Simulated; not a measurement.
# Molecular dynamics of Cl2H2OSn

The input (input.yaml):

```yaml
crystal:
  periodic: [false, false, false]
  atoms:
    - { symbol: Sn, position_ang: [-0.101866, -0.205997, -0.044861] }
    - { symbol: Cl, position_ang: [0.076952, -0.162672, 2.311001] }
    - { symbol: O, position_ang: [1.678994, -0.62838, -0.82832] }
    - { symbol: H, position_ang: [2.347398, 0.021075, -0.530596] }
    - { symbol: Cl, position_ang: [-0.739609, 1.970598, -0.707855] }
    - { symbol: H, position_ang: [-1.203568, -1.399924, -0.593268] }
basis:
  gaussian: { orbitals: def2-SVP }
hamiltonian:
  xc: pbe
md:
  timestep: 1.0
  n_steps: 250
  ensemble: nvt_nose_hoover
  temperature: 1500.0
  initial_velocities: maxwell_boltzmann
  seed: 454825
```

Command:

```bash
$ dft run input.yaml --threads 2 --pin off --max-ram 3072MiB --backend cpu --events-out ev --progress --plain --runs-dir out
```

It starts from a relaxed structure.

Output, in part (one step line in 5, the closing report, with atoms numbered from 0):

```
md step     0: t =     0.00 fs  T =  1500.0 K  F+E_penalty+E_count = -32936.75533999 eV  E_kin = 0.775560 eV  conserved = -32935.97978000 eV  (26 SCF iters)
md step     5: t =     5.00 fs  T =  1233.5 K  F+E_penalty+E_count = -32936.59733977 eV  E_kin = 0.637773 eV  conserved = -32935.95991048 eV  (28 SCF iters)
md step    10: t =    10.00 fs  T =  1056.0 K  F+E_penalty+E_count = -32936.50095046 eV  E_kin = 0.546010 eV  conserved = -32935.95662040 eV  (28 SCF iters)
md step    15: t =    15.00 fs  T =  1144.3 K  F+E_penalty+E_count = -32936.56955659 eV  E_kin = 0.591673 eV  conserved = -32935.98134294 eV  (27 SCF iters)
md step    20: t =    20.00 fs  T =   723.1 K  F+E_penalty+E_count = -32936.30788048 eV  E_kin = 0.373848 eV  conserved = -32935.94084739 eV  (25 SCF iters)
md step    25: t =    25.00 fs  T =   896.7 K  F+E_penalty+E_count = -32936.41889971 eV  E_kin = 0.463605 eV  conserved = -32935.96619852 eV  (29 SCF iters)
md step    30: t =    30.00 fs  T =   390.6 K  F+E_penalty+E_count = -32936.11915054 eV  E_kin = 0.201961 eV  conserved = -32935.93319393 eV  (27 SCF iters)
md step    35: t =    35.00 fs  T =   418.6 K  F+E_penalty+E_count = -32936.09910223 eV  E_kin = 0.216408 eV  conserved = -32935.90420285 eV  (29 SCF iters)
md step    40: t =    40.00 fs  T =   212.4 K  F+E_penalty+E_count = -32936.01482744 eV  E_kin = 0.109820 eV  conserved = -32935.93242522 eV  (28 SCF iters)
md step    45: t =    45.00 fs  T =   400.2 K  F+E_penalty+E_count = -32936.10399903 eV  E_kin = 0.206914 eV  conserved = -32935.93123008 eV  (28 SCF iters)
md step    50: t =    50.00 fs  T =   376.2 K  F+E_penalty+E_count = -32936.08734376 eV  E_kin = 0.194534 eV  conserved = -32935.93409290 eV  (28 SCF iters)
md step    55: t =    55.00 fs  T =   969.0 K  F+E_penalty+E_count = -32936.42343084 eV  E_kin = 0.501017 eV  conserved = -32935.97505798 eV  (26 SCF iters)
md step    60: t =    60.00 fs  T =   732.8 K  F+E_penalty+E_count = -32936.25434863 eV  E_kin = 0.378898 eV  conserved = -32935.93958808 eV  (24 SCF iters)
md step    65: t =    65.00 fs  T =   986.4 K  F+E_penalty+E_count = -32936.41219777 eV  E_kin = 0.510024 eV  conserved = -32935.97966437 eV  (28 SCF iters)
md step    70: t =    70.00 fs  T =   910.2 K  F+E_penalty+E_count = -32936.34276227 eV  E_kin = 0.470587 eV  conserved = -32935.95869167 eV  (25 SCF iters)
md step    75: t =    75.00 fs  T =   863.2 K  F+E_penalty+E_count = -32936.29440571 eV  E_kin = 0.446315 eV  conserved = -32935.95000613 eV  (27 SCF iters)
md step    80: t =    80.00 fs  T =  1315.1 K  F+E_penalty+E_count = -32936.54354633 eV  E_kin = 0.679942 eV  conserved = -32935.98141139 eV  (29 SCF iters)
md step    85: t =    85.00 fs  T =   746.4 K  F+E_penalty+E_count = -32936.18029208 eV  E_kin = 0.385913 eV  conserved = -32935.93462458 eV  (27 SCF iters)
md step    90: t =    90.00 fs  T =  1157.8 K  F+E_penalty+E_count = -32936.42021501 eV  E_kin = 0.598610 eV  conserved = -32935.98330137 eV  (27 SCF iters)
md step    95: t =    95.00 fs  T =   573.5 K  F+E_penalty+E_count = -32936.03912654 eV  E_kin = 0.296498 eV  conserved = -32935.92864947 eV  (25 SCF iters)
md step   100: t =   100.00 fs  T =   713.7 K  F+E_penalty+E_count = -32936.10115868 eV  E_kin = 0.369012 eV  conserved = -32935.94277527 eV  (28 SCF iters)
md step   105: t =   105.00 fs  T =   559.4 K  F+E_penalty+E_count = -32935.97363808 eV  E_kin = 0.289212 eV  conserved = -32935.92183066 eV  (25 SCF iters)
md step   110: t =   110.00 fs  T =   637.7 K  F+E_penalty+E_count = -32935.92641851 eV  E_kin = 0.329717 eV  conserved = -32935.86681341 eV  (27 SCF iters)
md step   115: t =   115.00 fs  T =   799.3 K  F+E_penalty+E_count = -32936.02662161 eV  E_kin = 0.413283 eV  conserved = -32935.91990981 eV  (26 SCF iters)
md step   120: t =   120.00 fs  T =   852.2 K  F+E_penalty+E_count = -32936.02669321 eV  E_kin = 0.440640 eV  conserved = -32935.92774162 eV  (27 SCF iters)
md step   125: t =   125.00 fs  T =   799.4 K  F+E_penalty+E_count = -32935.95947594 eV  E_kin = 0.413301 eV  conserved = -32935.91982777 eV  (26 SCF iters)
md step   130: t =   130.00 fs  T =  1547.2 K  F+E_penalty+E_count = -32936.37805936 eV  E_kin = 0.799941 eV  conserved = -32935.98615054 eV  (25 SCF iters)
md step   135: t =   135.00 fs  T =  1252.7 K  F+E_penalty+E_count = -32936.12282260 eV  E_kin = 0.647695 eV  conserved = -32935.91892353 eV  (25 SCF iters)
md step   140: t =   140.00 fs  T =  2076.7 K  F+E_penalty+E_count = -32936.57633884 eV  E_kin = 1.073750 eV  conserved = -32935.98493789 eV  (29 SCF iters)
md step   145: t =   145.00 fs  T =  1539.5 K  F+E_penalty+E_count = -32936.21072179 eV  E_kin = 0.795992 eV  conserved = -32935.92868115 eV  (28 SCF iters)
md step   150: t =   150.00 fs  T =  2052.3 K  F+E_penalty+E_count = -32936.46410707 eV  E_kin = 1.061123 eV  conserved = -32935.95142120 eV  (27 SCF iters)
md step   155: t =   155.00 fs  T =  1722.0 K  F+E_penalty+E_count = -32936.25318621 eV  E_kin = 0.890355 eV  conserved = -32935.93527165 eV  (28 SCF iters)
md step   160: t =   160.00 fs  T =  1820.0 K  F+E_penalty+E_count = -32936.27444087 eV  E_kin = 0.941001 eV  conserved = -32935.93495260 eV  (28 SCF iters)
md step   165: t =   165.00 fs  T =  1772.8 K  F+E_penalty+E_count = -32936.23684436 eV  E_kin = 0.916628 eV  conserved = -32935.94011600 eV  (28 SCF iters)
md step   170: t =   170.00 fs  T =  1661.8 K  F+E_penalty+E_count = -32936.14541720 eV  E_kin = 0.859207 eV  conserved = -32935.93067963 eV  (28 SCF iters)
md step   175: t =   175.00 fs  T =  1824.4 K  F+E_penalty+E_count = -32936.23268548 eV  E_kin = 0.943269 eV  conserved = -32935.94830543 eV  (28 SCF iters)
md step   180: t =   180.00 fs  T =  1399.5 K  F+E_penalty+E_count = -32935.97227287 eV  E_kin = 0.723603 eV  conserved = -32935.92755823 eV  (28 SCF iters)
md step   185: t =   185.00 fs  T =  2115.5 K  F+E_penalty+E_count = -32936.37498104 eV  E_kin = 1.093772 eV  conserved = -32935.97337186 eV  (28 SCF iters)
md step   190: t =   190.00 fs  T =  1339.0 K  F+E_penalty+E_count = -32935.89692042 eV  E_kin = 0.692333 eV  conserved = -32935.91532056 eV  (28 SCF iters)
md step   195: t =   195.00 fs  T =  2100.5 K  F+E_penalty+E_count = -32936.33067073 eV  E_kin = 1.086053 eV  conserved = -32935.96770041 eV  (29 SCF iters)
md step   200: t =   200.00 fs  T =  1146.2 K  F+E_penalty+E_count = -32935.76673178 eV  E_kin = 0.592648 eV  conserved = -32935.91149323 eV  (28 SCF iters)
md step   205: t =   205.00 fs  T =  1878.0 K  F+E_penalty+E_count = -32936.18522015 eV  E_kin = 0.970989 eV  conserved = -32935.96100982 eV  (29 SCF iters)
md step   210: t =   210.00 fs  T =  1105.5 K  F+E_penalty+E_count = -32935.72044732 eV  E_kin = 0.571612 eV  conserved = -32935.90803493 eV  (28 SCF iters)
md step   215: t =   215.00 fs  T =  2077.4 K  F+E_penalty+E_count = -32936.27370726 eV  E_kin = 1.074093 eV  conserved = -32935.96851549 eV  (29 SCF iters)
md step   220: t =   220.00 fs  T =  1414.9 K  F+E_penalty+E_count = -32935.84706355 eV  E_kin = 0.731576 eV  conserved = -32935.89869244 eV  (29 SCF iters)
md step   225: t =   225.00 fs  T =  2331.6 K  F+E_penalty+E_count = -32936.37768134 eV  E_kin = 1.205527 eV  conserved = -32935.96751807 eV  (30 SCF iters)
md step   230: t =   230.00 fs  T =  1444.2 K  F+E_penalty+E_count = -32935.82749959 eV  E_kin = 0.746729 eV  conserved = -32935.89014263 eV  (29 SCF iters)
md step   235: t =   235.00 fs  T =  2252.9 K  F+E_penalty+E_count = -32936.30638911 eV  E_kin = 1.164845 eV  conserved = -32935.96132630 eV  (28 SCF iters)
md step   240: t =   240.00 fs  T =  1670.1 K  F+E_penalty+E_count = -32935.91330544 eV  E_kin = 0.863494 eV  conserved = -32935.88270778 eV  (27 SCF iters)
md step   245: t =   245.00 fs  T =  2666.2 K  F+E_penalty+E_count = -32936.50700375 eV  E_kin = 1.378525 eV  conserved = -32935.97207924 eV  (29 SCF iters)
md step   250: t =   250.00 fs  T =  1648.4 K  F+E_penalty+E_count = -32935.87728044 eV  E_kin = 0.852285 eV  conserved = -32935.88008428 eV  (28 SCF iters)
Total energy: -32935.87731770 eV, -1210.3711666861 hartree
Atom 0 at    -0.075372    -0.187268    -0.026484 Å, force     0.704555    -0.493514     0.027460 eV/Å
Atom 1 at    -0.041500    -0.187934     2.330006 Å, force     0.264342     0.021065     0.167484 eV/Å
Atom 2 at     1.591611    -0.626356    -1.067692 Å, force     4.201318     1.782230     1.100740 eV/Å
Atom 3 at     2.636511    -0.116206    -0.813907 Å, force    -4.785952    -1.982100    -0.771682 eV/Å
Atom 4 at    -0.675812     1.932854    -0.677586 Å, force    -0.258658     1.009361    -0.251967 eV/Å
Atom 5 at    -1.303796    -1.284529    -0.407747 Å, force    -0.125606    -0.337043    -0.272035 eV/Å
Dipole moment:     0.200776    -0.159386    -0.101162 e Å
```

All steps were run. The conserved energy wandered by up to 27.1 meV per atom (net 16.6 meV per atom), which is poor conservation. A run of 0.25 ps of so small a system gives no equilibrium averages.

The same pairs are bonded in the first frame and the last. Pairs count as bonded within 1.25 times the sum of covalent radii (0.12 Å more for H–H).

Last frame:

```xyz
6
Properties=species:S:1:pos:R:3
Sn -0.075 -0.187 -0.026
Cl -0.042 -0.188 2.330
O 1.592 -0.626 -1.068
H 2.636 -0.116 -0.814
Cl -0.676 1.933 -0.678
H -1.304 -1.284 -0.408
```

Run time: 5.3 min on 2 threads of Arm Neoverse V1, on a shared host, peak memory 0.13 GiB.
